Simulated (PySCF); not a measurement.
# `CC1COC(=O)OC1` (C5H8O3): removing and adding an electron

Molecule: `CC1COC(=O)OC1` (C5H8O3). Numbering: `[CH3:1][CH:2]1[CH2:3][O:4][C:5](=[O:6])[O:7][CH2:8]1`

Computed at ωB97X-D3(BJ)/ma-def2-SVP // PBE0-D3(BJ)/def2-SVPD with PySCF (density fitting, grid level 2). Zero-point and thermal terms (298.15 K, 1 bar) come from unscaled GFN2-xTB harmonic frequencies, with soft modes damped to free rotors in the entropy. These were taken at the GFN2-xTB minima.

Frontier levels of the parent: HOMO -10.94 eV, LUMO 1.16 eV.

Oxidation to the radical cation:
* Vertical ionisation energy (electronic): 10.87 eV
* Adiabatic ionisation energy (with zero-point energy): 9.93 eV
* Adiabatic, electronic part: 10.07 eV
* Vertical gap at the product's structure: 9.26 eV
* Inner reorganisation energy (four-point): 1615 meV
* Relaxation of product / of parent: 808 / 807 meV
* ⟨S²⟩ of the product: 0.753
* Largest spin populations: O6 0.99
* Largest changes of atomic charge: O6 0.46, O4 0.10, O7 0.10
* Distances that move most (Å): C5–O6 1.194 → 1.299; O4–C5 1.340 → 1.265; C5–O7 1.340 → 1.265; O7–C8 1.422 → 1.479

Vertical electron affinity to the radical anion: -1.03 eV. The extra electron is not bound at this structure, the number hangs on the basis, and the ion was not relaxed.

Known limits: ma-def2-SVP is a small basis, whose errors can reach tens of kJ/mol.

Cost: a run of the PySCF calculation behind this (16 atoms in its input) took 12 min of wall time on one thread of Intel Xeon 6975P-C, with a peak memory of 0.79 GiB. The host was shared with other jobs, which can slow a run.
